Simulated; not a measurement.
Relaxation of [disiloxane]+ (intended: bonds 6 H–Si, 2 O–Si; reference geometry (rough parent molecule geometry)). Method: PBE0/def2-TZVP, unrestricted as run.

Input:
```yaml
crystal:
  periodic: [false, false, false]
  atoms:
    - { symbol: Si, position_ang: [1.5671, -0.3166, 0.0743] }
    - { symbol: O, position_ang: [-0.0077, -0.1029, -0.2419] }
    - { symbol: Si, position_ang: [-1.5677, 0.309, -0.0919] }
    - { symbol: H, position_ang: [2.1025, -0.9544, -1.1255] }
    - { symbol: H, position_ang: [2.1532, 0.9999, 0.3151] }
    - { symbol: H, position_ang: [1.67, -1.172, 1.2541] }
    - { symbol: H, position_ang: [-2.1096, -0.4178, 1.0537] }
    - { symbol: H, position_ang: [-2.1815, -0.0994, -1.3526] }
    - { symbol: H, position_ang: [-1.6264, 1.7542, 0.1147] }
basis:
  gaussian: { orbitals: def2-TZVP }
hamiltonian:
  xc: pbe0
total_charge: 1
magnetization:
  spin_polarized: true
  initial_magnetization: 1
relax:
  f_tol: 0.004
  max_steps: 150
  escape_saddle: false
```

Output:

```
[...]
these checks for a lower state are left out or cut short: starts, cluster_reference, orbital_swaps, neighbouring_geometries, increment
integrals: 0.06 GiB planned
951 factors; their error is unknown
mean field: 0.69 GiB planned
mean field -17883.82105747 eV, -657.2183017726 hartree, gradient 1.6e-5 eV, S^2 0.759524; 0 other end points of the search recorded, 0 dependent functions left out
the calculation of the forces begins
reference -17883.82109491 eV, -657.2183031486 hartree; 21, 20 occupied and 120, 121 virtual orbitals, 951 factors
relax step  23: F+E_penalty+E_count = -17883.82105747 eV  Δ(F+E_penalty+E_count) = -3.069e-4 eV  max|allowed force component| = 3.734e-2 eV/Å  Δτ_max = 0.0243 Å  (43 SCF iters, accepted)
these checks for a lower state are left out or cut short: starts, cluster_reference, orbital_swaps, neighbouring_geometries, increment
integrals: 0.06 GiB planned
951 factors; their error is unknown
mean field: 0.69 GiB planned
mean field -17883.82133067 eV, -657.2183118128 hartree, gradient 1.9e-5 eV, S^2 0.759535; 0 other end points of the search recorded, 0 dependent functions left out
the calculation of the forces begins
reference -17883.82136811 eV, -657.2183131884 hartree; 21, 20 occupied and 120, 121 virtual orbitals, 951 factors
relax step  24: F+E_penalty+E_count = -17883.82133067 eV  Δ(F+E_penalty+E_count) = -2.732e-4 eV  max|allowed force component| = 2.509e-2 eV/Å  Δτ_max = 0.0159 Å  (42 SCF iters, accepted)
these checks for a lower state are left out or cut short: starts, cluster_reference, orbital_swaps, neighbouring_geometries, increment
integrals: 0.06 GiB planned
951 factors; their error is unknown
mean field: 0.69 GiB planned
mean field -17883.82154974 eV, -657.2183198635 hartree, gradient 2.5e-5 eV, S^2 0.759555; 0 other end points of the search recorded, 0 dependent functions left out
the calculation of the forces begins
reference -17883.82158715 eV, -657.2183212382 hartree; 21, 20 occupied and 120, 121 virtual orbitals, 951 factors
relax step  25: F+E_penalty+E_count = -17883.82154974 eV  Δ(F+E_penalty+E_count) = -2.191e-4 eV  max|allowed force component| = 1.495e-2 eV/Å  Δτ_max = 0.0196 Å  (42 SCF iters, accepted)
these checks for a lower state are left out or cut short: starts, cluster_reference, orbital_swaps, neighbouring_geometries, increment
integrals: 0.06 GiB planned
951 factors; their error is unknown
mean field: 0.69 GiB planned
mean field -17883.82167429 eV, -657.2183244403 hartree, gradient 2.1e-5 eV, S^2 0.759571; 0 other end points of the search recorded, 0 dependent functions left out
the calculation of the forces begins
reference -17883.82171167 eV, -657.2183258142 hartree; 21, 20 occupied and 120, 121 virtual orbitals, 951 factors
relax step  26: F+E_penalty+E_count = -17883.82167429 eV  Δ(F+E_penalty+E_count) = -1.245e-4 eV  max|allowed force component| = 1.800e-2 eV/Å  Δτ_max = 0.0164 Å  (42 SCF iters, accepted)
these checks for a lower state are left out or cut short: starts, cluster_reference, orbital_swaps, neighbouring_geometries, increment
integrals: 0.06 GiB planned
951 factors; their error is unknown
mean field: 0.69 GiB planned
mean field evaluation 256: about -17883.7504 eV, gradient 3.5e-1 eV
mean field -17883.82175623 eV, -657.2183274516 hartree, gradient 1.7e-5 eV, S^2 0.759584; 0 other end points of the search recorded, 0 dependent functions left out
the calculation of the forces begins
reference -17883.82179361 eV, -657.2183288252 hartree; 21, 20 occupied and 120, 121 virtual orbitals, 951 factors
relax step  27: F+E_penalty+E_count = -17883.82175623 eV  Δ(F+E_penalty+E_count) = -8.194e-5 eV  max|allowed force component| = 1.483e-2 eV/Å  Δτ_max = 0.0092 Å  (43 SCF iters, accepted)
these checks for a lower state are left out or cut short: starts, cluster_reference, orbital_swaps, neighbouring_geometries, increment
integrals: 0.06 GiB planned
951 factors; their error is unknown
mean field: 0.69 GiB planned
mean field -17883.82186063 eV, -657.2183312884 hartree, gradient 2.2e-5 eV, S^2 0.759606; 0 other end points of the search recorded, 0 dependent functions left out
the calculation of the forces begins
reference -17883.82189800 eV, -657.2183326618 hartree; 21, 20 occupied and 120, 121 virtual orbitals, 951 factors
relax step  28: F+E_penalty+E_count = -17883.82186063 eV  Δ(F+E_penalty+E_count) = -1.044e-4 eV  max|allowed force component| = 1.991e-2 eV/Å  Δτ_max = 0.0142 Å  (42 SCF iters, accepted)
these checks for a lower state are left out or cut short: starts, cluster_reference, orbital_swaps, neighbouring_geometries, increment
integrals: 0.06 GiB planned
951 factors; their error is unknown
mean field: 0.69 GiB planned
mean field -17883.82192459 eV, -657.2183336386 hartree, gradient 1.9e-5 eV, S^2 0.759638; 0 other end points of the search recorded, 0 dependent functions left out
the calculation of the forces begins
reference -17883.82196195 eV, -657.2183350119 hartree; 21, 20 occupied and 120, 121 virtual orbitals, 951 factors
relax step  29: F+E_penalty+E_count = -17883.82192459 eV  Δ(F+E_penalty+E_count) = -6.395e-5 eV  max|allowed force component| = 1.500e-2 eV/Å  Δτ_max = 0.0145 Å  (42 SCF iters, accepted)
these checks for a lower state are left out or cut short: starts, cluster_reference, orbital_swaps, neighbouring_geometries, increment
integrals: 0.06 GiB planned
951 factors; their error is unknown
mean field: 0.69 GiB planned
mean field -17883.82194484 eV, -657.2183343829 hartree, gradient 3.0e-5 eV, S^2 0.759647; 0 other end points of the search recorded, 0 dependent functions left out
the calculation of the forces begins
reference -17883.82198221 eV, -657.2183357563 hartree; 21, 20 occupied and 120, 121 virtual orbitals, 951 factors
relax step  30: F+E_penalty+E_count = -17883.82194484 eV  Δ(F+E_penalty+E_count) = -2.025e-5 eV  max|allowed force component| = 5.534e-3 eV/Å  Δτ_max = 0.0042 Å  (35 SCF iters, accepted)
these checks for a lower state are left out or cut short: starts, cluster_reference, orbital_swaps, neighbouring_geometries, increment
integrals: 0.06 GiB planned
951 factors; their error is unknown
mean field: 0.69 GiB planned
mean field evaluation 288: about -17883.8220 eV, gradient 1.4e-5 eV
mean field -17883.82195766 eV, -657.2183348541 hartree, gradient 1.4e-5 eV, S^2 0.759643; 0 other end points of the search recorded, 0 dependent functions left out
the calculation of the forces begins
reference -17883.82199503 eV, -657.2183362274 hartree; 21, 20 occupied and 120, 121 virtual orbitals, 951 factors
relax step  31: F+E_penalty+E_count = -17883.82195766 eV  Δ(F+E_penalty+E_count) = -1.282e-5 eV  max|allowed force component| = 6.406e-3 eV/Å  Δτ_max = 0.0021 Å  (31 SCF iters, accepted)
these checks for a lower state are left out or cut short: starts, cluster_reference, orbital_swaps, neighbouring_geometries, increment
integrals: 0.06 GiB planned
951 factors; their error is unknown
mean field: 0.69 GiB planned
mean field -17883.82196030 eV, -657.2183349512 hartree, gradient 9.3e-6 eV, S^2 0.759644; 0 other end points of the search recorded, 0 dependent functions left out
the calculation of the forces begins
reference -17883.82199767 eV, -657.2183363245 hartree; 21, 20 occupied and 120, 121 virtual orbitals, 951 factors
relax step  32: F+E_penalty+E_count = -17883.82196030 eV  Δ(F+E_penalty+E_count) = -2.642e-6 eV  max|allowed force component| = 2.269e-3 eV/Å  Δτ_max = 0.0009 Å  (31 SCF iters, accepted)
integrals: 0.06 GiB planned
951 factors; their error is unknown
mean field: 0.69 GiB planned
mean field evaluation 320: about -17883.8220 eV, gradient 6.2e-5 eV
mean field -17883.82196030 eV, -657.2183349512 hartree, gradient 9.3e-6 eV, S^2 0.759644; 3 other end points of the search recorded, 0 dependent functions left out
the calculation of the forces begins
reference -17883.82199767 eV, -657.2183363245 hartree; 21, 20 occupied and 120, 121 virtual orbitals, 951 factors
Total energy: -17883.82199767 eV, -657.2183363245 hartree
Atom 0 at     1.601101    -0.310656     0.156151 Å, force     0.000888     0.001064     0.000187 eV/Å
Atom 1 at     0.056166     0.258402    -0.082785 Å, force    -0.001687    -0.000912    -0.000317 eV/Å
Atom 2 at    -1.605745     0.325593    -0.017185 Å, force     0.002269    -0.000708     0.000172 eV/Å
Atom 3 at     1.829431    -0.936164    -1.208725 Å, force    -0.000244    -0.000016    -0.000079 eV/Å
Atom 4 at     2.467896     0.894869     0.241852 Å, force     0.000110    -0.000462    -0.000105 eV/Å
Atom 5 at     1.646511    -1.287281     1.257229 Å, force    -0.000014     0.000029     0.000288 eV/Å
Atom 6 at    -2.133101    -0.546493     1.045414 Å, force    -0.000459     0.000014    -0.000690 eV/Å
Atom 7 at    -1.917477    -0.172007    -1.416204 Å, force    -0.000326     0.000665     0.000817 eV/Å
Atom 8 at    -1.944883     1.773737     0.024254 Å, force    -0.000537     0.000326    -0.000273 eV/Å
Dipole moment:    -0.010141    -0.075699    -0.025538 e Å
```

Vibrations at the relaxed geometry, end of the output:

```
Atom 0 at     1.601101    -0.310656     0.156151 Å, force     0.000853     0.001012     0.000176 eV/Å
Atom 1 at     0.056166     0.258402    -0.082785 Å, force    -0.001658    -0.000787    -0.000337 eV/Å
Atom 2 at    -1.605745     0.325593    -0.017185 Å, force     0.002281    -0.000769     0.000169 eV/Å
Atom 3 at     1.829430    -0.936164    -1.208725 Å, force    -0.000232    -0.000024    -0.000086 eV/Å
Atom 4 at     2.467896     0.894869     0.241852 Å, force     0.000113    -0.000471    -0.000092 eV/Å
Atom 5 at     1.646511    -1.287281     1.257229 Å, force    -0.000041     0.000042     0.000299 eV/Å
Atom 6 at    -2.133101    -0.546493     1.045414 Å, force    -0.000432     0.000019    -0.000677 eV/Å
Atom 7 at    -1.917476    -0.172007    -1.416204 Å, force    -0.000338     0.000661     0.000809 eV/Å
Atom 8 at    -1.944883     1.773737     0.024254 Å, force    -0.000544     0.000317    -0.000261 eV/Å
Dipole moment:    -0.010140    -0.075696    -0.025537 e Å
Vibrations: -66.77 69.13 105.78 352.60 445.88 485.70 578.99 653.47 663.88 729.26 785.75 790.59 900.48 926.55 990.21 1953.04 1994.02 2163.90 2168.97 2300.02 2303.94 cm⁻¹, zero-point energy 1.324285 eV
```

Outcome: the intended bonds are there; first-order saddle, 67i cm⁻¹. The symmetry of the start probably held the run here. Following the imaginary mode down leads 0.45 kcal/mol lower, to a minimum (same bonds; C2). Another start of this set ends 3.35 kcal/mol lower than that end (H4OSi2 + H2, closest contact Si···H 2.04 Å; Cs). <S²> = 0.76. Bonds are judged by distance (1.2 times the sum of covalent radii, 1.32 for bridging hydrogen, 1.5 where pieces are held stiffly; atoms across a flat four-ring of two O, N, S or halogen bridges, and doubly bridged s-block atoms, are not joined).
